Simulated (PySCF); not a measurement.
Gas-phase equilibrium of 1 mol NF3, 10 mol H2O at 1000 K and 1.01 bar, among 26 species (NH, O2, F2, N2, O, NO, F, HO2, HOF, H2O, H, FO, H2O2, O3, HF, H2, N2H2, NH2OH, N, N2O, NH3, F2O, NO2, NF3, NH2, OH). Only gases are allowed; each row takes one source of thermochemistry for all species, and Cantera finds the minimum.

Computed with PySCF and rigid-rotor harmonic-oscillator thermochemistry at 1 bar. 'Table' is the NASA 1993 thermochemical table (part measured, part estimated). † marks an energy on the PBE0/def2-TZVP geometry and frequencies; other levels use their own. MP2 freezes the core. 6-31G* has spherical d functions here. Open shells (unrestricted) among the columns below: O2 (multiplicity 3), NO (multiplicity 2, electronic degeneracy 4), NO2 (multiplicity 2); the rest are closed-shell singlets. Spin-orbit splitting is ignored; it lowers the true energy and changes the entropy of NO. B3LYP is the form with VWN-RPA correlation. MP2 isn't extrapolated to the basis-set limit. The harmonic model lacks anharmonicity and excited electronic states, which grow with temperature; levels with a mode under 35 cm⁻¹ are left out.

Molecules larger than those listed are left out. Also missing: (HF)n, which can matter at low temperature or high pressure. Table species left out: FO2, HNO, HNO2, HNO3, H2F2, H3F3, H4F4, NF, NF2, NO3, N2H4.

Mole fractions:

| thermochemistry | x H2O | x HF | x O2 | x N2 | x NO2 | x N2O | x NO |
|---|---|---|---|---|---|---|---|
| table | 0.67 | 0.24 | 0.059 | 0.039 | 1.1e-7 | 6.8e-11 | 3.7e-6 |
| B3LYP/6-31G* | 0.67 | 0.24 | 0.059 | 0.039 | 2.8e-7 | 4.1e-10 | 5.9e-6 |
| BLYP/def2-TZVP† | 0.67 | 0.24 | 0.059 | 0.039 | 2.1e-6 | 1.8e-9 | 5.0e-6 |
| MP2/def2-TZVPP† | 0.67 | 0.24 | 0.059 | 0.039 | 3.2e-7 | 8.9e-10 | 9.3e-7 |
| PBE0/def2-QZVP† | 0.67 | 0.24 | 0.059 | 0.039 | 8.9e-7 | 1.5e-9 | 4.8e-6 |
| r2SCAN/def2-TZVP† | 0.67 | 0.24 | 0.059 | 0.039 | 2.2e-6 | 4.2e-9 | 2.6e-6 |
| LDA/def2-TZVP† | 0.67 | 0.24 | 0.052 | 0.036 | 0.0069 | 1.6e-5 | 2.8e-6 |
The most sensitive of these is N2O: it spans a factor of 10^5.4 over these rows; at this temperature one factor of ten is RT ln 10 = 19 kJ/mol.
